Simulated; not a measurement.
Spin states of [WO]+, started linear. Each multiplicity (2, 4, 6) was relaxed separately from this start (or a copy with other small noise):

```xyz
2

W      0.0026     0.0037    -0.9976
O     -0.0026    -0.0037     0.9976
```

Charge 1. Energies are electronic, without zero-point terms. Only these multiplicities were tried. The multiplicity alone is fixed; the spatial state is the one that the search reached.

Results with B3LYP (VWN5)/def2-TZVP with def2 ECPs (unrestricted):

| state | ΔE (kcal/mol) | <S²> | point group | bonding | Hessian |
|---|---|---|---|---|---|
| doublet | 13.9 | 1.75 | C∞v | same bonds | minimum |
| quartet | 0.0 | 3.78 | C∞v | same bonds | minimum |
| sextet | 84.9 | 8.76 | C∞v | same bonds | minimum |

- doublet: Bond lengths (Å): W1–O2 1.643.
- quartet: Bonds (Å): W1–O2 1.646.
- sextet: Distances (Å): W1–O2 1.896.

Spin–orbit coupling is left out, which matters for heavy atoms.
doublet: <S²> is 1.75 against 0.75 for a pure state, so the energy is that of a mixture of spin states.
